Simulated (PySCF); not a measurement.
C3H7O, charge -1, singlet, at a GFN2-xTB geometry (a state made from the parent by changing its charge) (in this run its highest filled SCF level lies above zero, so its values depend strongly on the basis, on diffuse functions most of all). Base run: PySCF with R2SCAN/STO-3G.

Input for PySCF:
```python
from pyscf import gto, scf, dft

mol = gto.Mole()
mol.atom = '''
    C    -1.12756485   -0.86254640   -0.00779438
    C    -0.07437412    0.29509857   -0.23654507
    C     1.33993498   -0.41286726   -0.22263065
    O    -0.18679928    1.30115493    0.57799842
    H    -0.98941245   -1.28728552    0.98628130
    H    -1.02648925   -1.65506640   -0.75421189
    H    -2.13317199   -0.44792335   -0.06537123
    H    -0.22350034    0.57876120   -1.35559147
    H     1.52767070   -0.82857028    0.76712799
    H     1.39943842   -1.21296341   -0.96542862
    H     2.11188314    0.32569888   -0.43497280
'''
mol.basis = 'sto-3g'
mol.charge = -1
mol.verbose = 4
mol.build()

mf = dft.RKS(mol)
mf.xc = 'r2scan'
mf.kernel()
```

The base run was repeated with changes; each row names its change, and settings that it needs were set with it.

```json
[
 {"change": "base", "E (Eh)": "-190.98511", "HOMO (eV)": "8.97", "HOMO-LUMO gap (eV)": "7.91", "core-seconds (rough)": "4"},
 {"change": "functional = mn12l", "E (Eh)": "-190.37159", "HOMO (eV)": "8.89", "HOMO-LUMO gap (eV)": "8.69", "core-seconds (rough)": "3"},
 {"change": "functional = pw6b95", "E (Eh)": "-191.31685", "HOMO (eV)": "7.42", "HOMO-LUMO gap (eV)": "10.36", "core-seconds (rough)": "4"},
 {"change": "functional = bhandhlyp", "E (Eh)": "-190.96429", "HOMO (eV)": "6.14", "HOMO-LUMO gap (eV)": "13.34", "core-seconds (rough)": "2"},
 {"change": "functional = pbe; dispersion = d3bjm", "E (Eh)": "-190.83240", "HOMO (eV)": "9.31", "HOMO-LUMO gap (eV)": "7.07", "core-seconds (rough)": "2"},
 {"change": "functional = scan", "E (Eh)": "-191.00663", "HOMO (eV)": "8.95", "HOMO-LUMO gap (eV)": "7.95", "core-seconds (rough)": "4"},
 {"change": "functional = b3lyp5", "E (Eh)": "-190.94455", "HOMO (eV)": "8.04", "HOMO-LUMO gap (eV)": "9.50", "core-seconds (rough)": "2"},
 {"change": "functional = tpssh", "E (Eh)": "-191.12436", "HOMO (eV)": "8.52", "HOMO-LUMO gap (eV)": "8.82", "core-seconds (rough)": "5"},
 {"change": "functional = wb97x_v", "E (Eh)": "-191.03398", "HOMO (eV)": "5.37", "HOMO-LUMO gap (eV)": "15.15", "core-seconds (rough)": "200"},
 {"change": "functional = hf", "E (Eh)": "-189.87830", "HOMO (eV)": "3.52", "HOMO-LUMO gap (eV)": "20.00", "core-seconds (rough)": "0.3"},
 {"change": "functional = b3lyp", "E (Eh)": "-191.06966", "HOMO (eV)": "7.94", "HOMO-LUMO gap (eV)": "9.51", "core-seconds (rough)": "3"},
 {"change": "functional = pbe; dispersion = d4", "E (Eh)": "-190.83211", "HOMO (eV)": "9.31", "HOMO-LUMO gap (eV)": "7.07", "core-seconds (rough)": "2"},
 {"change": "functional = o3lyp", "E (Eh)": "-191.05642", "HOMO (eV)": "8.48", "HOMO-LUMO gap (eV)": "8.60", "core-seconds (rough)": "2"}
]
```

Totals shift with the method and basis; they matter in differences.
